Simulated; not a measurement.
Reaction (atomization): `BB1OC1F` → 2 B• + C• + F• + 3 H• + O•

Program: an electronic-structure code. Geometries: PBE0-D4/def2-TZVP. ΔE: electronic, gas phase. CBS: MP2 limit from def2 TZ/QZ plus the TZ coupled-cluster correction, frozen cores. This one scheme is used for every species, atoms too. Functionals use def2-TZVPP. Open shells (•) are unrestricted, without spin–orbit coupling. Spin–orbit coupling would lower the free atoms: a little for B, C, F, O.

(1) What is ΔE at CCSD(T)/CBS? (Best estimate.)

(2) What do these levels give: BLYP-D4, BHLYP-D4, BLYP, HF/def2-TZVPP, SCS-MP2/def2-TZVPP, MP2/CBS(def2)? (Best estimate.)

Largest T1 diagnostic among the species: 0.016.

Results:

(1) Computed: +3107.7 kJ/mol.

(2) The calculation gave: BLYP-D4 3161.0, BHLYP-D4 3011.7, BLYP 3135.5, HF/def2-TZVPP 2263.7, SCS-MP2/def2-TZVPP 3089.1, MP2/CBS(def2) 3219.3 kJ/mol.

In def2-TZVPP, CCSD(T) changes the Hartree–Fock value by +765.1 kJ/mol (the triples alone add +57.9 kJ/mol) and MP2 changes it by +876.7 kJ/mol; breaking electron pairs costs correlation energy, which Hartree–Fock lacks. Leaving LDA and LC-ωPBE aside and taking each functional with its dispersion term where it has one, the values, not all of them listed here, spread over 250.3 kJ/mol, from BHLYP-D4 to PBE-D4. LDA lies +438.4 kJ/mol from PBE without D4, its usual overbinding. From r2SCAN to r2SCAN0 (25 % exact exchange), in def2-TZVPP and without D4, ΔE moves by −81.6 kJ/mol: exact exchange takes away binding that semilocal exchange gives to molecules.

For atomizations the MP2-based limit and the directly extrapolated one differ by several kJ/mol either way, and by 10 to 25 for some Ge, Se and Sn compounds, so smaller differences from it don't rank the levels.

Wall times of runs on species here (8 atoms): BLYP-D4/def2-TZVPP single point, 2.4 s; LC-wPBE/def2-TZVPP single point, 2.6 s; BHLYP-D4/def2-TZVPP single point, 2.8 s; PBE0-D4/def2-TZVPP single point, 2.8 s; CCSD(T)/def2-TZVPP single point, 85 s; PBE0-D4/def2-TZVP vibrational analysis, 1.8 min. They ran on 2 threads of Arm Neoverse V1. The hosts were shared, and the program was a development build.
